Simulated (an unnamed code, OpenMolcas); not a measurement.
**A ladder of methods for C2H6BFN (SMILES [CH2]N(C)BF)**

The species is C2H6BFN (11 atoms), meant as a doublet with charge 0. As SMILES, `[CH2]N(C)BF`. The shape is that of a PBE0-D4/def2-TZVP optimisation. This is one conformer, not always the lowest.

Quantity: the vertical ionisation energy (to the singlet cation), in eV. The values are calculated.

```json
{"level": "UPBE/def2-SVP", "kind": "GGA", "program": "unnamed code", "value (eV)": "7.06", "less CCSD(T)/def2-SVP": "+0.34", "CPU time (all runs)": "23 s"}
{"level": "UM06-L/def2-SVP", "kind": "meta-GGA", "program": "OpenMolcas", "value (eV)": "7.13", "less CCSD(T)/def2-SVP": "+0.41", "CPU time (all runs)": "-"}
{"level": "UBHLYP/def2-SVP", "kind": "global hybrid", "program": "OpenMolcas", "value (eV)": "7.14", "less CCSD(T)/def2-SVP": "+0.42", "CPU time (all runs)": "-"}
{"level": "UM06-2X/def2-SVP", "kind": "hybrid meta-GGA", "program": "OpenMolcas", "value (eV)": "7.10", "less CCSD(T)/def2-SVP": "+0.38", "CPU time (all runs)": "-"}
{"level": "U-wB97X/def2-SVP", "kind": "range-separated hybrid", "program": "unnamed code", "value (eV)": "7.12", "less CCSD(T)/def2-SVP": "+0.40", "CPU time (all runs)": "1.7 min"}
{"level": "UCAM-B3LYP/def2-SVP", "kind": "range-separated hybrid", "program": "unnamed code", "value (eV)": "7.20", "less CCSD(T)/def2-SVP": "+0.48", "CPU time (all runs)": "30 s"}
{"level": "UMP2/def2-SVP", "kind": "perturbation theory", "program": "unnamed code", "value (eV)": "6.73", "less CCSD(T)/def2-SVP": "+0.01", "CPU time (all runs)": "10 s"}
{"level": "UCCSD(T)/def2-SVP", "kind": "coupled cluster or CI", "program": "unnamed code", "value (eV)": "6.72", "less CCSD(T)/def2-SVP": "0.00", "CPU time (all runs)": "3.7 min"}
```

Differences are taken from UCCSD(T)/def2-SVP for orientation; it has basis-set and higher-order errors of its own. The values span 6.72 to 7.20 eV. Times are those of the runs behind each value, whatever else they computed, on shared processors of several kinds: orders of magnitude only.

Hardware for the timed runs behind this: one thread of Arm Neoverse V1. The hosts were shared, and the unnamed code was a development build.
